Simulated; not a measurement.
Consider the ligand exchange at the Si–Te bond: `CC[SiH2][TeH]` + NH₃ → `CC[SiH2]N` + H₂Te.

Program: an electronic-structure code. Geometries: PBE0-D4/def2-TZVP. ΔE: electronic, gas phase. CCSD(T)/CBS is the MP2 limit (def2-TZVPP, def2-QZVPP) plus CCSD(T) − MP2 in def2-TZVPP, frozen cores. This one scheme is used for every species. Functionals use def2-TZVPP. B3LYP here is the variant with VWN-RPA as its local correlation; programs differ in this. Elements past krypton have def2 core potentials. For Te outer-core shells are correlated without core-valence functions, which leaves a few kJ/mol of doubt a bond. Each species was taken in one conformer, which may not be the lowest.

`CC[SiH2][TeH]`:

Cartesian coordinates in Å:
```
C -1.101 -0.419 1.095
C -0.790 -0.207 -0.382
Si 1.036 -0.260 -0.801
Te 2.362 1.482 0.410
H -0.624 0.347 1.711
H -2.176 -0.381 1.285
H -0.738 -1.390 1.442
H -1.276 -0.976 -0.996
H -1.188 0.753 -0.727
H 1.648 -1.538 -0.349
H 1.239 -0.111 -2.266
H 1.608 2.702 -0.422
```

NH₃:

Z-matrix (Å, degrees):
```
N
H 1 1.013
H 1 1.013 2 107.1
H 1 1.013 2 107.1 3 -114.5
```

`CC[SiH2]N`:

```xyz
13

C     1.792    0.621    0.451
C     0.763   -0.411    0.000
Si   -0.988    0.249   -0.004
N    -2.081   -0.962   -0.559
H     1.597    0.959    1.473
H     2.807    0.216    0.431
H     1.780    1.506   -0.190
H     0.791   -1.297    0.641
H     0.998   -0.762   -1.012
H    -0.988    1.512   -0.810
H    -1.432    0.609    1.372
H    -1.986   -1.339   -1.489
H    -3.053   -0.900   -0.303
```

H₂Te:

```xyz
3

Te    0.707   -0.179   -0.271
H    -0.035    1.218    0.222
H    -0.672   -1.039    0.049
```

| level | ΔE (kJ/mol) | difference from CCSD(T)/CBS |
| --- | --- | --- |
| PBE0-D4 | 27.4 | 3.2 |
| PBE | 25.2 | 1.0 |
| r2SCAN | 19.4 | -4.8 |
| B3LYP | 10.9 | -13.3 |
| HF/def2-TZVPP | 2.9 | -21.3 |
| MP2/def2-TZVPP | 23.9 | -0.3 |
| CCSD/def2-TZVPP | 13.3 | -10.9 |
| HF/def2-QZVPP | 2.2 | -22.0 |
| SCS-MP2/def2-QZVPP | 20.6 | -3.6 |
| MP2/CBS(def2) | 31.4 | 7.2 |
| CCSD(T)/CBS | 24.2 | 0 |

Largest T1 diagnostic among the species: 0.010.

The D4 term adds +7.0 kJ/mol with B3LYP and +4.0 kJ/mol with PBE0; it sums over pairs of atoms, weighted by their polarisabilities, and B3LYP, whose exchange is more repulsive, gets the larger term. In def2-TZVPP, CCSD(T) changes the Hartree–Fock value by +13.8 kJ/mol (the triples alone add +3.3 kJ/mol) and MP2 changes it by +21.0 kJ/mol.

CCSD(T)/CBS has its own doubt, a few kJ/mol and more with outer-core shells, so smaller differences from it don't rank the levels.

Wall times of runs on species here (3 to 13 atoms): PBE0-D4/def2-TZVPP single point (4 runs), 0.25 to 2.7 s each on 2 to 4 threads; CCSD(T)/def2-QZVPP single point (2 runs), 3 to 10 s each on 2 threads; PBE0-D4/def2-TZVP vibrational analysis (3 runs), 1.5 s to 2.2 min each on 2 to 4 threads; PBE0-D4/def2-TZVP relaxation (4 runs), 1.4 to 25 s each on 2 to 4 threads; MP2/def2-QZVPP single point (2 runs), 16 to 23 s each on 4 threads; CCSD(T)/def2-TZVPP single point (4 runs), 0.75 s to 2.2 min each on 2 to 4 threads. They ran on various AMD EPYC, Arm Neoverse and Intel Xeon processors (where recorded). Some hosts were shared, so the times are rough. The program was a development build.
